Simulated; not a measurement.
The table gives one normalised radial function P(r) = r R(r) of Rn32+ in [Kr] 4d10 4f8 (r in bohr). Calculated with a radial shooting solver on a logarithmic mesh with Libxc functionals: scalar-relativistic Kohn-Sham, LDA (Slater exchange, VWN5 correlation), spin-polarised, spherical densities, finite nucleus; open shells are filled with parallel spins first (spin-orbit coupling, left out, can overturn this in heavy ions); Fermi nuclear charge, rms radius 5.6915 fm.

| r | P |
|---|---|
| 0.0005831 | 0.1685 |
| 0.0006575 | 0.1837 |
| 0.0007413 | 0.2001 |
| 0.0008358 | 0.2176 |
| 0.0009499 | 0.2377 |
| 0.001071 | 0.2578 |
| 0.001208 | 0.2791 |
| 0.001362 | 0.3015 |
| 0.001535 | 0.3251 |
| 0.001731 | 0.3495 |
| 0.001967 | 0.3764 |
| 0.002218 | 0.4021 |
| 0.002501 | 0.4279 |
| 0.00282 | 0.4532 |
| 0.003179 | 0.4776 |
| 0.003585 | 0.5003 |
| 0.004074 | 0.5215 |
| 0.004593 | 0.5376 |
| 0.005179 | 0.5485 |
| 0.005839 | 0.5529 |
| 0.006584 | 0.5490 |
| 0.007423 | 0.5350 |
| 0.00837 | 0.5090 |
| 0.009513 | 0.4659 |
| 0.01073 | 0.4090 |
| 0.01209 | 0.3347 |
| 0.01363 | 0.2421 |
| 0.01537 | 0.1310 |
| 0.01733 | 0.0026 |
| 0.0197 | -0.1500 |
| 0.02221 | -0.3025 |
| 0.02504 | -0.4564 |
| 0.02824 | -0.6015 |
| 0.03184 | -0.7249 |
| 0.0359 | -0.8119 |
| 0.0408 | -0.8465 |
| 0.046 | -0.8089 |
| 0.05186 | -0.6920 |
| 0.05848 | -0.4914 |
| 0.06593 | -0.2129 |
| 0.07434 | 0.1246 |
| 0.08449 | 0.5115 |
| 0.09526 | 0.8496 |
| 0.1074 | 1.1063 |
| 0.1211 | 1.2253 |
| 0.1365 | 1.1621 |
| 0.154 | 0.8963 |
| 0.1736 | 0.4426 |
| 0.1973 | -0.1882 |
| 0.2224 | -0.8254 |
| 0.2508 | -1.4012 |
| 0.2828 | -1.8208 |
| 0.3188 | -2.0214 |
| 0.3595 | -1.9895 |
| 0.4086 | -1.7409 |
| 0.4606 | -1.3839 |
| 0.5194 | -0.9934 |
| 0.5856 | -0.6408 |
| 0.6603 | -0.3683 |
| 0.7444 | -0.1867 |
| 0.8461 | -0.0775 |
| 0.954 | -0.0290 |
| 1.076 | -0.0091 |
| 1.213 | -0.0024 |

Which n and l does it have? It may be an empty orbital.

Answer. n = 4, l = 0: the number of nodes gives n - l - 1 = 3, the rise at small r (about r^(l+1), flatter next to the nucleus through relativity) gives l, and the extent must fit the shell. The curve is that of 4s down; the table hardly tells the two spins apart. 4s down: eigenvalue -2057.7 eV, 3 radial nodes at r = 0.0174, 0.0712, 0.190 bohr, <r> = 0.347 bohr, 90 % of the charge inside 0.494 bohr.

Time and hardware: the run behind this took 0.21 s of wall time on one thread (processor not recorded).
